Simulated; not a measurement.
Results at the PBE0-D4/def2-TZVP geometry: LUMO energy (ωB97M-V/def2-TZVPP) 1.75 eV; HOMO energy (PBE/def2-TZVPP) -7.29 eV; HOMO energy (ωB97M-V/def2-TZVPP) -11.47 eV.

Each molecule was computed in one conformer, which needn't be the lowest.

(1) Which molecule gave them?
A. `OC(O)(O)O[SiH3]`
B. `OC(O)(F)O[SiH3]`
C. `[NH2][AlH][SiH]([SiH3])Cl`
D. `C1O[SiH2][Se]1`

Answers

(1) B. The others give `C1O[SiH2][Se]1`: 1.09, -5.66, -8.97; `[NH2][AlH][SiH]([SiH3])Cl`: 0.11, -6.17, -9.18; `OC(O)(O)O[SiH3]`: 1.84, -6.96, -11.14.

Wall times of runs on species here: PBE0-D4/def2-TZVP relaxation (4 runs), 24 s to 2.3 min each. They ran on 4 threads of various AMD EPYC, Arm Neoverse and Intel Xeon processors. Shared hosts; development build.
